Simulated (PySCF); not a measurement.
## A survey of ²⁹Si NMR shifts

- shielding tensors at PBE0/pcSseg-1 (GIAO)
- geometry: GFN2-xTB
- program: PySCF
- relativity neglected, one averaged value for each set of equivalent atoms, a single conformation, no solvent model

Shieldings were converted by a linear fit to measured shifts: ²⁹Si (scatter 8.9 ppm rms, 25.8 ppm with the 6 outliers that the fit left out vs TMS, solution or neat liquid). A few per cent of atoms miss by over 2 rms, more outside the fitted compound classes.

Problem. Give the ²⁹Si shifts of `C[C@@H]([SiH2]O[SiH3])S[SiH3]`, `C=C1C[Si@](C)(Cl)O[SiH2]1`, `C[SiH2]SC1=C(OC(C)=O)C1`, `CO[SiH2][Si@@H](C)S[SiH3]`, `C#CC1([SiH2]O[SiH2]O)C=C1`, `CC(C)(C)C[SiH2]P`.

Solution. 
```
                                                     compound                                              environment  δ (ppm)
          [CH3:1][C@@H:2]([SiH2:3][O:4][SiH3:5])[S:6][SiH3:7]                         Si3: silicon bonded to C, O, 2 H    -24.8
          [CH3:1][C@@H:2]([SiH2:3][O:4][SiH3:5])[S:6][SiH3:7]                            Si5: silicon bonded to O, 3 H    -39.4
          [CH3:1][C@@H:2]([SiH2:3][O:4][SiH3:5])[S:6][SiH3:7]                            Si7: silicon bonded to S, 3 H    -52.1
  [CH2:1]=[C:2]1[CH2:3][Si@:4]([CH3:5])([Cl:6])[O:7][SiH2:8]1  Si4: silicon bonded to 2 C, Cl, O, in a 5-membered ring     16.8
  [CH2:1]=[C:2]1[CH2:3][Si@:4]([CH3:5])([Cl:6])[O:7][SiH2:8]1   Si8: silicon bonded to C, O, 2 H, in a 5-membered ring    -23.8
                                      C[SiH2]SC1=C(OC(C)=O)C1                              silicon bonded to C, S, 2 H    -26.8
          [CH3:1][O:2][SiH2:3][Si@@H:4]([CH3:5])[S:6][SiH3:7]                        Si3: silicon bonded to O, Si, 2 H    -25.6
          [CH3:1][O:2][SiH2:3][Si@@H:4]([CH3:5])[S:6][SiH3:7]                       Si4: silicon bonded to C, S, Si, H    -29.6
          [CH3:1][O:2][SiH2:3][Si@@H:4]([CH3:5])[S:6][SiH3:7]                            Si7: silicon bonded to S, 3 H    -53.7
[CH:1]#[C:2][C:3]1([SiH2:4][O:5][SiH2:6][OH:7])[CH:8]=[CH:9]1                         Si4: silicon bonded to C, O, 2 H    -36.9
[CH:1]#[C:2][C:3]1([SiH2:4][O:5][SiH2:6][OH:7])[CH:8]=[CH:9]1                          Si6: silicon bonded to 2 O, 2 H    -38.6
                                             CC(C)(C)C[SiH2]P                              silicon bonded to C, P, 2 H    -54.0
```

Problem. Order these by ²⁹Si shift, lowest first.
A. [SiH3]CP1(=S)CCOCC1
B. C1CC([C@@H]2CN[SiH2]C2)C1
C. C=CN([SiH3])[C@H](C)C(=C)C
D. N[Si]1(CC2CC2)CCC1

Solution. A (-75.7 ppm, silicon bonded to C, 3 H), C (-49.1 ppm, silicon bonded to N, 3 H), B (-27.5 ppm, silicon bonded to C, N, 2 H, in a 5-membered ring), D (2.3 ppm, silicon bonded to 3 C, N, in a 4-membered ring).

Cost: 10 timed runs behind this (PBE0/pcSseg-1 NMR shielding; inputs of 17 to 24 atoms) needed 30 s to 3.1 min of wall time each (median 72 s), on one thread of various Arm Neoverse and Intel Xeon processors (where recorded). Some hosts were shared with other jobs, which can slow a run.
